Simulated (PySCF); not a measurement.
A side-by-side comparison of computed properties.

First species: C9H10N2.
Atom-mapped SMILES: `[CH3:1][CH2:2][n:3]1[n:4][cH:5][c:6]2[cH:7][cH:8][cH:9][cH:10][c:11]12` (hydrogens: H12, H13, H14 on C1; H15, H16 on C2; H17 on C5; H18 on C7; H19 on C8; H20 on C9; H21 on C10)

Cartesian coordinates in Å at the GFN2-xTB level; atoms count from 1:
```xyz
21
C9H10N2 angstrom
C     -2.8650   -0.6471    0.1975
C     -2.0360   -0.1906   -1.0018
N     -0.8619    0.5292   -0.5937
N     -0.8751    1.8660   -0.5195
C      0.2925    2.2557   -0.0743
C      1.1340    1.1415    0.1695
C      2.4373    0.9441    0.6316
C      2.9013   -0.3452    0.7237
C      2.1008   -1.4397    0.3643
C      0.8134   -1.2781   -0.0898
C      0.3314    0.0264   -0.1832
H     -3.1788    0.2150    0.7807
H     -3.7488   -1.1800   -0.1428
H     -2.2816   -1.3055    0.8372
H     -1.7269   -1.0523   -1.6007
H     -2.6253    0.4857   -1.6250
H      0.5048    3.2980    0.0573
H      3.0555    1.7859    0.9055
H      3.9044   -0.5314    1.0783
H      2.5117   -2.4351    0.4496
H      0.2035   -2.1256   -0.3648
```

Second species: C5H8F3OP.
Structure used (GFN2-xTB), in Å, numbered top down from 1:
```xyz
18
C5H8F3OP angstrom
C      1.6030   -1.2506   -0.3581
P      0.7278   -0.3221    0.9445
O      0.8865   -0.8485    2.2983
C      0.8394    1.5036    0.6180
C     -0.4944    1.4727   -0.1532
C     -0.9983    0.1075    0.3515
C     -1.6436   -0.8059   -0.6492
F     -2.9404   -0.5277   -0.8628
F     -1.5855   -2.0872   -0.2507
F     -1.0535   -0.7641   -1.8566
H      2.6570   -1.2569   -0.0847
H      1.2316   -2.2742   -0.3440
H      1.4707   -0.8117   -1.3414
H      1.6909    1.8873    0.0630
H      0.7603    2.0420    1.5623
H     -1.1633    2.3014    0.0717
H     -0.3264    1.4456   -1.2293
H     -1.6705    0.1951    1.2091
```

Levels: PBE0/pcSseg-1 for dipole moment, HOMO energy, LUMO energy and HOMO–LUMO gap; GFN2-xTB for rotational constant A and rotational constant C. Geometries: GFN2-xTB. All species are isolated and taken at one optimised geometry, non-relativistic unless stated. Electronic properties by PySCF.

Dipoles, sizes and rotational constants follow the conformer. The torsions of the flexible species, by atom-mapped SMILES:
- `[CH3:1][CH2:2][n:3]1[n:4][cH:5][c:6]2[cH:7][cH:8][cH:9][cH:10][c:11]12`: C1–C2–N3–N4 -94°
- `[CH3:1][P@@:2]1(=[O:3])[CH2:4][CH2:5][C@H:6]1[C:7]([F:8])([F:9])[F:10]`: C5–C6–C7–F8 -83°

Values for the first species:

```
Dipole moment         : 1.73 D
HOMO energy           : -6.32 eV
LUMO energy           : -0.81 eV
HOMO–LUMO gap         : 5.51 eV
Rotational constant A : 2.161 GHz
Rotational constant C : 0.705 GHz
```

(1) Estimate the same properties for the second species, and the change in each.

Answers

(1) 
| property | first | second | second less first |
| --- | --- | --- | --- |
| dipole moment | 1.73 D | 3.72 D | +1.99 D |
| HOMO energy | -6.32 eV | -7.95 eV | -1.63 eV |
| LUMO energy | -0.81 eV | 0.81 eV | +1.62 eV |
| HOMO–LUMO gap | 5.51 eV | 8.76 eV | +3.25 eV |
| rotational constant A | 2.161 GHz | 1.799 GHz | -0.362 GHz |
| rotational constant C | 0.705 GHz | 0.804 GHz | +0.099 GHz |

On the first: A dipole of 1.73 D is allowed in C1, and pure rotational transitions are dipole-allowed. The dipole matches unit charges of opposite sign 0.36 Å apart (1 e·Å = 4.8032 D).

On the second: A dipole of 3.72 D is allowed in C1, and pure rotational transitions are dipole-allowed. The dipole equals about 12.4 × 10⁻³⁰ C·m (1 D = 3.33564 × 10⁻³⁰ C·m).

Of two timed runs behind this (PBE0/pcSseg-1 NMR shielding; inputs of 18 to 21 atoms), the shorter needed 42 s of wall time and the longer 56 s, on one thread of Arm Neoverse V2 (where recorded). Some hosts were shared with other jobs.
